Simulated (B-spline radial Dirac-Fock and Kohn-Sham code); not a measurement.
# Core and valence levels of Fr⁴⁷⁺

System: the Fr⁴⁷⁺ ion in the configuration [Kr] 4d4; nuclear rms radius 5.6951 fm (A = 223).

Level of theory: Dirac-Fock ΔSCF + Breit + QED; a radial B-spline solver. The model has no electron correlation. Energies are counted from the vacuum level.

All terms are in eV, carry their sign (relaxation lowers the binding energy) and add up to the binding energy; ⟨r⟩ is the mean radius of the orbital in the initial state.

```csv
subshell,−ε (Koopmans),relaxation,Gaunt,retardation,QED,binding energy,⟨r⟩ (bohr)
K (1s),104157.0,-66.47,-440.11,42.42,-210.13,103482.7,0.015
L1 (2s),21105.5,-27.70,-53.16,4.15,-33.58,20995.2,0.061
L2 (2p1/2),20372.3,-32.83,-88.64,8.82,-1.78,20257.8,0.050
L3 (2p3/2),17457.5,-28.05,-58.20,13.25,-4.10,17380.4,0.060
M1 (3s),6958.8,-7.36,-11.28,0.92,-8.08,6933.0,0.158
M2 (3p1/2),6633.5,-8.33,-18.44,1.61,-0.66,6607.7,0.149
M3 (3p3/2),5946.9,-6.90,-11.96,2.82,-1.12,5929.7,0.165
M4 (3d3/2),5433.6,-9.07,-8.47,0.80,0.58,5417.5,0.143
M5 (3d5/2),5291.2,-8.47,-6.10,0.88,0.21,5277.8,0.148
N1 (4s),3155.9,-1.14,-3.61,0.36,-2.55,3148.9,0.322
N2 (4p1/2),3004.0,-1.26,-5.70,0.56,-0.20,2997.3,0.318
N3 (4p3/2),2786.2,-1.03,-3.72,0.97,-0.36,2782.1,0.342
"N4,5 (4d)",2540.1,-1.13,-2.04,0.35,0.10,2537.4,0.337
```

For the deepest level, K (1s), the Breit terms make up -0.384 % of the binding energy, QED -0.203 % and orbital relaxation -0.064 %.

Spin-orbit splittings: 2p 2877.4 eV, 3p 678.0 eV, 3d 139.7 eV, 4p 215.3 eV.

Going to the tabulated ground configuration of the next ion removes an electron from N4,5 (4d), computed at 2537.4 eV. NIST lists 2564 ± 4 eV as the ionisation energy of this species (theoretical), +26.65 eV from the computed value. Where a p, d or f shell is open in either ion the computed value averages over both j values and all terms, while the table refers to the lowest levels; that difference holds spin-orbit splitting (largest in heavy or highly charged ions), term energies where several electrons share open shells, and correlation, and it can reach 10 % or more.
